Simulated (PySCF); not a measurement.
# Vertical ionisation of several complexes

Computed with PySCF 2.14.0, BP86, def2-SVP on the ligands and scalar-relativistic core potentials on the metal (def2; Stuttgart 1997 for actinides; CRENBL for Ra), no spin-orbit coupling, vacuum. One electron is taken off at the relaxed geometry; the lower of the one or two spin states computed is given. Charges are Mulliken's.

The compounds:

| compound | state | point group | M–first ligand (Å) |
| --- | --- | --- | --- |
| [Tl(CCH)2]− | singlet | C2v | 2.446 |
| [BiCl4]− | singlet | D2d, nearly Td | 2.633 |
| [PbH5]− | singlet | D3h | 1.916 |
| [TaO2Cl2]− | singlet | C2v | 1.773 |
| [OsO3Cl]− | singlet | Cs | 1.747 |
| [Tl(OH)2]− | singlet | C2v | 2.275 |

Order them by vertical ionisation energy, lowest first.
A. [Tl(OH)2]−
B. [BiCl4]−
C. [TaO2Cl2]−
D. [PbH5]−
E. [OsO3Cl]−
F. [Tl(CCH)2]−

D (1.94 eV), A (2.72 eV), F (3.27 eV), E (3.54 eV), B (4.70 eV), C (4.92 eV).

What are the other results?


```csv
compound,ionisation energy (eV),−ε(HOMO) (eV),state after,change of charge on M (e),spin on M after (e)
[Tl(CCH)2]−,3.27,0.70,doublet,0.49,0.36
[BiCl4]−,4.70,2.12,doublet,0.10,0.01
[PbH5]−,1.94,-0.83,doublet,0.01,-0.17
[TaO2Cl2]−,4.92,1.58,doublet,0.27,-0.15
[OsO3Cl]−,3.54,0.32,doublet,0.33,0.53
[Tl(OH)2]−,2.72,-0.26,doublet,0.59,0.38
```

One start shape was tried for each compound. Distances are means of the shortest metal–ligand contacts. Open shells may have lower solutions than those found. Where the spin on M lies well between 0 and 1 the hole is shared, which such functionals overdo.

Timing: 19 timed runs behind this (inputs of 5 to 7 atoms) took 1.1 to 65 s of wall time each (median 9.8 s), on 2 threads of various AMD EPYC and Arm Neoverse processors. The hosts were shared with other jobs, which can slow a run.
